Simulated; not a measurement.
Cost and result up the ladder for AlMe2F (C2H6AlF) (10 atoms). Charge 0, multiplicity 1. Geometry: PBE-D4/def2-SVP.

```xyz
10

Al   -0.291    0.093   -0.596
C     0.805   -1.514   -0.371
H     0.373   -2.179    0.408
H     1.829   -1.255   -0.027
H     0.896   -2.103   -1.306
C    -0.608    1.449    0.778
H     0.336    1.980    1.030
H    -0.969    0.989    1.723
H    -1.348    2.212    0.462
F    -1.021    0.328   -2.100
```

The program on 4 threads of Arm Neoverse V2 on a shared host. Times are rough, and most runs start from the orbitals of an earlier one. CAM-B3LYP-D4/def2-TZVP serves as the yardstick here, not as an exact answer. Differences are given only for rows in sets of like size (and for xTB, whose basis is part of the method), since another set adds its own error. Binding counts from free atoms at the same level (Al doublet, C triplet, H doublet, F doublet; other spins of the atoms weren't run), without zero-point energy or a counterpoise term.

LC-ωPBE has ω = 0.4 bohr⁻¹. Correlated methods freeze 8 core orbitals.

Correlated methods converge slowly with the basis.

```
                          level  functions  binding energy per atom (eV)  difference from CAM-B3LYP-D4/def2-TZVP (eV)
             PBE0-D4/def2-TZVPD        211                          3.87                                        -0.03
           r2SCANh-D4/def2-TZVP        166                          3.87                                        -0.02
            r2SCAN-D4/def2-TZVP        166                          3.89                                         0.00
               PBE0-D4/def2-SVP         90                          3.89                                            –
PBE0-D4/def2-TZVP (with forces)        166                          3.87                                        -0.03
         CAM-B3LYP-D4/def2-TZVP        166                          3.90                                         0.00
             CCSD(T)/def2-TZVPP        219                          3.81                                        -0.09
                      HF/STO-3G         30                          3.79                                            –
                   HF/def2-TZVP        166                          2.97                                        -0.93
               B97M-V/def2-TZVP        166                          3.89                                        -0.01
              PBE-D4/def2-TZVPD        211                          3.92                                         0.02
                PBE-D4/def2-SVP         90                          3.94                                            –
              LC-ωPBE/def2-TZVP        166                          3.88                                        -0.02
                  MP2/def2-TZVP        166                          3.81                                        -0.09
```

Task: Estimate how long each takes.

Result: HF/STO-3G 0.1 s; HF/def2-TZVP 0.6 s; PBE-D4/def2-SVP 0.6 s; PBE0-D4/def2-SVP 0.75 s; MP2/def2-TZVP 1.1 s; LC-ωPBE/def2-TZVP 1.4 s; CAM-B3LYP-D4/def2-TZVP 1.6 s; PBE-D4/def2-TZVPD 1.8 s; PBE0-D4/def2-TZVP (with forces) 1.9 s; PBE0-D4/def2-TZVPD 2 s; r2SCAN-D4/def2-TZVP 2.3 s; r2SCANh-D4/def2-TZVP 2.5 s; B97M-V/def2-TZVP 4.4 s; CCSD(T)/def2-TZVPP 55 s. On shared hardware such times vary by a factor of up to 3.
